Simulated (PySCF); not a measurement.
## Electric field gradients and quadrupole coupling constants

Species: Cu(NCMe)(NH2), C2H5CuN2 (singlet state).
Geometry (PBE0-D3(BJ)/def2-SVP, Å), atoms numbered from 1 in this order:
```
atom  x, y, z in Å
Cu1    0.014    0.129   -1.743
N2    -0.002    0.083    0.100
C3     0.001    0.031    1.255
C4     0.004   -0.040    2.701
H5    -0.017    0.971    3.132
H6     0.909   -0.560    3.049
H7    -0.880   -0.594    3.051
N8     0.033    0.267   -3.557
H9     0.840   -0.190   -3.987
H10   -0.777   -0.174   -3.997
```

Field gradients from the PBE0/pcSseg-1 (pcSseg-2 on Cu) density (PySCF, non-relativistic), principal values in atomic units, ordered |Vxx| ≤ |Vyy| ≤ |Vzz|:

```tsv
atom	Vxx	Vyy	Vzz
Cu1	0.1950	0.7224	-0.9174
N2	0.2971	0.2979	-0.5950
N8	0.1758	0.6613	-0.8371
```

Task: Find the asymmetry η = (Vxx − Vyy)/Vzz and the couplings χ = eQV/h (234.96 MHz × Q in barn × V in au), with Q(63Cu) = −0.22 b, Q(14N) = 0.02044 b.

Result: 
| atom | environment | nucleus | η | χzz (MHz) | χxx (MHz) | χyy (MHz) |
| --- | --- | --- | --- | --- | --- | --- |
| Cu1 | copper bonded to 2 N | 63Cu | 0.57 | 47.42 | -10.08 | -37.34 |
| N2 | nitrogen bonded to C and Cu | 14N | 0.00 | -2.858 | 1.427 | 1.431 |
| N8 | nitrogen bonded to Cu and 2 H | 14N | 0.58 | -4.020 | 0.844 | 3.176 |

The gradient is axial or nearly so (η below 0.05) at N2. 

Task: What is Vzz at N2 in SI units (1 au = 9.71736 × 10²¹ V/m²)?

Result: -0.5950 au = -5.782 × 10²¹ V/m².

Task: What couplings would deuterons (Q(2H) = 0.00286 b) have in place of the hydrogens, at this geometry?

Result: 
| atom | bonded to | bond length (Å) | Vzz (au) | η | χzz (kHz) |
| --- | --- | --- | --- | --- | --- |
| H5 | C4 | 1.100 | 0.2854 | 0.05 | 192 |
| H6 | C4 | 1.100 | 0.2853 | 0.05 | 192 |
| H7 | C4 | 1.100 | 0.2854 | 0.05 | 192 |
| H9 | N8 | 1.022 | 0.4059 | 0.14 | 273 |
| H10 | N8 | 1.021 | 0.4064 | 0.14 | 273 |

Geometry: PBE0-D3(BJ)/def2-SVP; no solvent, vibrations or thermal averaging. The small basis limits the accuracy of the gradients. Field gradients at transition-metal nuclei can change strongly with the functional.

Timing: the PBE0/pcSseg-1 Cu:pcSseg-2 NMR shielding run behind this (10 atoms in its input) took 45 s on one thread of Arm Neoverse N1, with a peak memory of 0.92 GiB. The host was shared with other jobs, which can slow a run.
